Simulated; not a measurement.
Values are calculated unless marked as measured or tabulated.
All-electron atom: the actinium ion Ac75+ in [Ne] 3s2 3p2. Code: a radial shooting solver on a logarithmic mesh with Libxc functionals. Model: scalar-relativistic Kohn-Sham, PBE, spin-unpolarised, spherical densities, finite nucleus; Fermi nuclear charge, rms radius 5.6697 fm.

Radial electron density D(r) = 4 pi r^2 rho(r):

r (bohr),D(r) (e/bohr)
0.001475,30.78
0.00165,35.37
0.001831,40.10
0.002031,45.30
0.002272,51.42
0.002521,57.58
0.002797,64.15
0.003129,71.62
0.003472,78.83
0.003883,86.74
0.004309,94.07
0.004781,101.2
0.005348,108.3
0.005934,114.2
0.006584,119.1
0.007364,123.0
0.008171,125.2
0.009067,125.7
0.01014,124.5
0.01125,121.9
0.01259,117.7
0.01397,113.3
0.0155,109.0
0.01733,105.3
0.01923,103.9
0.02134,104.9
0.02387,109.4
0.02649,116.4
0.02963,126.2
0.03287,136.1
0.03648,144.6
0.0408,149.9
0.04527,149.3
0.05023,142.4
0.05618,128.0
0.06234,110.0
0.06917,90.07
0.07737,70.15
0.08585,55.83
0.09603,46.33
0.1066,42.39
0.1182,41.08
0.1322,39.69
0.1467,36.37
0.1628,30.54
0.1821,22.43
0.2021,14.84
0.2242,8.603
0.2508,4.068
0.2783,1.723
0.3113,0.5630
0.3454,0.1637
0.3832,0.03863
0.4286,0.006314
0.4756,0.0009035

D(r) has 2 maxima, at r = 0.00892, 0.0425 bohr, and minima at 0.0195 bohr, inside which lie 1.95 electrons.

Time and hardware: the run behind this took 0.04 s of wall time on one thread (processor not recorded).
